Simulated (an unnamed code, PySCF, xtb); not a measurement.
Energy difference R1 → P1 + P2, each structure at its B3LYP-D3(BJ)/def2-SVP stationary point, reached from a drawn start (curvature not checked).
R1: C5H10O4 (SMILES COC(=O)OCC(C)O), charge 0, multiplicity 1.
P1: C4H6O3 (SMILES CC1COC(=O)O1), charge 0, multiplicity 1.
P2: CH4O (SMILES CO), charge 0, multiplicity 1.

```csv
level,reaction energy (kcal/mol)
GFN1-xTB,3.16
GFN2-xTB,4.53
HF/cc-pVDZ,8.56
HF/cc-pVTZ,6.57
SVWN5/def2-TZVPP,12.97
PBE-D3(BJ)/def2-TZVPP,7.22
PBE-D4/def2-TZVPP,7.40
BLYP/def2-TZVPP,4.17
r2SCAN-D3(BJ)/def2-TZVPP,8.84
B3LYP/def2-TZVPP,5.96
B3LYP-D3(BJ)/def2-TZVPP,8.51
PBE0/def2-TZVPP,6.54
PBE0-D3(BJ)/def2-TZVPP,8.03
PBE0-D4/def2-TZVPP,8.17
M06-2X/def2-TZVPP,10.33
MP2/cc-pVTZ,9.19
SCS-MP2/cc-pVDZ,9.27
SCS-MP2/cc-pVQZ,7.74
CCSD/cc-pVDZ,9.69
CCSD(T)/cc-pVDZ,9.79
```

P less R. No zero-point or thermal terms. One arrangement of each flexible species, with no search for the lowest.

Frozen-core correlation throughout.

Run with the unnamed code (Gaussian basis) for Hartree–Fock, density functionals and correlated methods; PySCF for M06-2X and the D3/D4 terms; xtb for the GFN methods. Each number belongs to the level named beside it.

The unnamed code is a quantum-chemistry and plane-wave program.
